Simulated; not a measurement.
The numbers below are computed, except where a source is named.
Tl III, configuration [Kr] 4d10 4f14 5s2 5p5 5d10 6s2 (not the ground configuration). Level of theory: scalar-relativistic Kohn-Sham, exchange-only r2SCAN, spin-unpolarised, spherical densities, finite nucleus; meta-GGA in the generalised Kohn-Sham scheme; Fermi nuclear charge, rms radius 5.4759 fm (a radial shooting solver on a logarithmic mesh with Libxc functionals).

X-ray form factor f0, the Fourier transform of the density (f0(0) = 79):

| sin(theta)/lambda (1/angstrom) | f0 (electrons) |
|---|---|
| 0.05 | 78.157 |
| 0.1 | 75.820 |
| 0.15 | 72.458 |
| 0.2 | 68.593 |
| 0.25 | 64.631 |
| 0.3 | 60.812 |
| 0.4 | 53.969 |
| 0.5 | 48.242 |
| 0.6 | 43.442 |
| 0.8 | 35.745 |
| 1 | 29.649 |
| 1.25 | 23.736 |
| 1.5 | 19.592 |
| 2 | 15.058 |

The run behind this took 0.14 s on one thread of Arm Neoverse V2. The host was shared, so the time is rough.
